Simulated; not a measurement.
The numbers below are computed, except where a source is named.
All-electron atom: Md21+ in [Hg] (the NIST ground configuration).

Level of theory: Dirac Kohn-Sham, PBE, spin-unpolarised, spherical densities, finite nucleus; Fermi nuclear charge, rms radius 5.89 fm (estimated from 0.836 A^(1/3) + 0.57 fm) (a radial shooting solver on a logarithmic mesh with Libxc functionals).

Energy parts (eV):
part                       energy
total                  -970501.00
kinetic                1259452.20
electron-nucleus      -2530997.01
Hartree                 316048.24
exchange-correlation    -15004.44

Orbitals (lengths in bohr, moments of r in powers of bohr; <r^-3> diverges for s and p1/2; r(max) is where P^2 peaks):
\begin{tabular}{lrrrrr}
orbital & occ. & eigenvalue (eV) & r(max) & <1/r> & <r^-3> \\ \hline
1s1/2 & 2 & -146260.1 & 0.006779 & 146.4 & - \\
2s1/2 & 2 & -28738.44 & 0.04184 & 37.89 & - \\
2p1/2 & 2 & -27864.58 & 0.02891 & 37.99 & - \\
2p3/2 & 4 & -21707.16 & 0.03909 & 25.41 & 49870 \\
3s1/2 & 2 & -7833.258 & 0.1188 & 13.61 & - \\
3p1/2 & 2 & -7423.001 & 0.1092 & 13.55 & - \\
3p3/2 & 4 & -5969.314 & 0.1292 & 10.21 & 12910 \\
3d3/2 & 4 & -5323.962 & 0.09856 & 10.11 & 2318 \\
3d5/2 & 6 & -5046.948 & 0.1037 & 9.510 & 1679 \\
4s1/2 & 2 & -2455.492 & 0.2630 & 5.853 & - \\
4p1/2 & 2 & -2263.202 & 0.2580 & 5.752 & - \\
4p3/2 & 4 & -1864.534 & 0.2954 & 4.609 & 3610 \\
4d3/2 & 4 & -1561.308 & 0.2817 & 4.440 & 622.4 \\
4d5/2 & 6 & -1490.706 & 0.2920 & 4.228 & 437.2 \\
4f5/2 & 6 & -1092.423 & 0.2426 & 3.999 & 114.6 \\
4f7/2 & 8 & -1072.532 & 0.2469 & 3.920 & 105.8 \\
5s1/2 & 2 & -924.6302 & 0.5298 & 2.719 & - \\
5p1/2 & 2 & -842.8650 & 0.5386 & 2.621 & - \\
5p3/2 & 4 & -731.1254 & 0.6076 & 2.205 & 1027 \\
5d3/2 & 4 & -607.6184 & 0.6331 & 2.036 & 162.7 \\
5d5/2 & 6 & -589.3531 & 0.6525 & 1.962 & 114.3 \\
6s1/2 & 2 & -457.1815 & 0.9908 & 1.428 & - \\
\end{tabular}

The highest occupied level is 6s1/2 at -457.18 eV. For comparison, the ionisation energy in NIST's Atomic Spectra Database is 462 eV (theoretical). In exact Kohn-Sham theory the highest level is minus the ionisation energy, but local and semilocal functionals leave it too shallow, through self-interaction and a potential that decays too fast; potentials with the right tail come closer.

The calculation behind this needed 0.15 s of wall time on one thread (processor not recorded).
